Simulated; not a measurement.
The numbers below are computed, except where a source is named.
Question: The mean radii <r> (bohr) of the occupied orbitals of an atom or ion are listed with their occupations. Code: a radial shooting solver on a logarithmic mesh with Libxc functionals. Model: scalar-relativistic Kohn-Sham, PBE, spin-unpolarised, spherical densities, point nucleus.

| orbital | occ. | <r> |
|---|---|---|
| 1s | 2 | 0.01100 |
| 2s | 2 | 0.04617 |
| 2p | 6 | 0.04521 |
| 3s | 2 | 0.1199 |
| 3p | 6 | 0.1279 |
| 3d | 10 | 0.1173 |
| 4s | 2 | 0.2566 |
| 4p | 6 | 0.2835 |
| 4d | 10 | 0.2927 |
| 4f | 14 | 0.2805 |
| 5s | 2 | 0.5141 |
| 5p | 6 | 0.5889 |
| 5d | 10 | 0.6727 |
| 6s | 2 | 1.096 |
| 6p | 6 | 1.383 |
| 5f | 13 | 0.8794 |
| 7s | 2 | 2.819 |
| 6d | 3 | 2.172 |

Name the element and its charge.

Answer: Z = 105, dubnium, charge +1: Db+ in [Rn] 5f13 6d3 7s2. The 1s radius gives Z: for a bare nucleus <r> = (2 gamma + 1)/(2Z) with gamma = sqrt(1 - (Z/c)^2), 0.01088 bohr for Z = 105, and screening makes it slightly larger (0.01100 here). The occupations add up to 104, and the charge is Z minus that.

Cost: the run behind this took 0.28 s of wall time on one thread (processor not recorded).
